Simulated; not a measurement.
Fm3+, configuration [Rn] 5f11 (the NIST ground configuration). Calculated with a radial shooting solver on a logarithmic mesh with Libxc functionals: scalar-relativistic Kohn-Sham, SCAN, spin-polarised, spherical densities, finite nucleus; open shells are filled with parallel spins first (spin-orbit coupling, left out, can overturn this in heavy ions); meta-GGA in the generalised Kohn-Sham scheme; Fermi nuclear charge, rms radius 5.89 fm (estimated from 0.836 A^(1/3) + 0.57 fm). Some entries of the table are withheld. Estimate them.

| orbital | occ. | eigenvalue (eV) | <r> (bohr) |
|---|---|---|---|
| 1s down | 1 | -142735.9 | 0.01200 |
| 1s up | 1 | -142735.9 | 0.01200 |
| 2s up | 1 | -27646.60 | 0.05030 |
| 2s down | 1 | -27646.56 | 0.05030 |
| 2p up | 3 | -22224.21 | 0.04810 |
| 2p down | 3 | -22224.18 | 0.04810 |
| 3s up | 1 | -7201.535 | 0.1300 |
| 3s down | 1 | -7201.155 | 0.1300 |
| 3p up | 3 | -5720.108 | 0.1363 |
| 3p down | 3 | -5719.661 | 0.1363 |
| 3d up | 5 | -4593.149 | 0.1247 |
| 3d down | 5 | -4592.737 | 0.1247 |
| 4s up | 1 | -1951.669 | 0.2793 |
| 4s down | 1 | -1951.355 | 0.2793 |
| 4p up | 3 | -1468.181 | 0.3044 |
| 4p down | 3 | -1467.912 | 0.3044 |
| 4d up | 5 | -1036.765 | 0.3148 |
| 4d down | 5 | -1036.432 | 0.3147 |
| 4f up | 7 | -601.9155 | 0.3048 |
| 4f down | 7 | -601.3733 | 0.3047 |
| 5s up | 1 | -472.8258 | 0.5679 |
| 5s down | 1 | -471.1056 | 0.5672 |
| 5p up | 3 | -318.5283 | 0.6425 |
| 5p down | 3 | -316.3667 | 0.6420 |
| 5d up | 5 | -170.4326 | (1) |
| 5d down | 5 | -168.1505 | (2) |
| 6s up | 1 | -89.4986 | 1.245 |
| 6s down | 1 | -88.6072 | 1.246 |
| 6p up | 3 | -53.7855 | (3) |
| 6p down | 3 | -52.8824 | (4) |
| 5f up | 7 | -35.8138 | 1.054 |
| 5f down | 4 | -33.8904 | 1.067 |

Answer. 
(1) 5d up <r> (bohr): 0.7401
(2) 5d down <r> (bohr): 0.7408
(3) 6p up <r> (bohr): 1.552
(4) 6p down <r> (bohr): 1.558

Cost: the calculation behind this took 0.31 s of wall time on one thread (processor not recorded).
